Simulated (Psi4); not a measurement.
Here is a job for Psi4.
```
memory 2 GB

molecule mol {
-1 2
  B     0.004096    0.013925    0.008706
  Cl    1.754614   -0.248747   -0.430880
  Cl   -0.681716   -0.749581    1.516441
  Cl   -1.074102    0.994232   -1.088122
}

set basis aug-cc-pvdz
set reference uhf

energy('mp2')
print_variables()
```

**Question.** What does this run give for the total energy, MP2 correlation energy, number of basis functions, SCF-reference <S^2>, nuclear repulsion energy?

**Answer.** 
| Property | Value |
|---|---|
| total energy | -1403.8644 Eh |
| MP2 correlation energy | -0.5528 Eh |
| number of basis functions | 104 |
| SCF-reference <S^2> | 0.769 |
| nuclear repulsion energy | 219.2249 Eh |

A gas-phase anion may not be bound at this level; its values then depend on the basis.

These values belong to the state on which the SCF converged, which isn't shown to be the lowest.
